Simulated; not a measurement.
Gas-phase electronic energies from the program, PBE0-D4/def2-TZVP geometries. CCSD(T)/CBS is the MP2 limit (def2-TZVPP, def2-QZVPP) plus CCSD(T) − MP2 in def2-TZVPP, frozen cores. DFT in def2-TZVPP. B3LYP here is the variant with VWN-RPA as its local correlation; programs differ in this. One conformer a species, not always the lowest.

Consider the ligand exchange at a B–C bond: `BC(=C)NCF` + `C=C=CN` → `BNC=C=C` + `C=CNCF`.

| level | ΔE (eV) |
| --- | --- |
| r2SCAN | -1.31 |
| B3LYP | -1.34 |
| HF/def2-TZVPP | -1.34 |
| SCS-MP2/def2-QZVPP | -1.32 |

What does CCSD(T)/CBS give? (Best estimate.)

The calculation gave: -1.31 eV. The listed levels differ from it by 0.00, -0.03, -0.03, -0.01 eV.

Largest T1 diagnostic among the species: 0.014.

CCSD(T)/CBS has its own doubt, a few kJ/mol and more with outer-core shells, so smaller differences from it don't rank the levels.

Wall times of runs on species here: CCSD(T)/def2-TZVPP single point (4 runs), 61 s to 9.9 min each. They ran on 2 to 4 threads of Arm Neoverse V1 or Arm Neoverse V2. Shared hosts; development build.
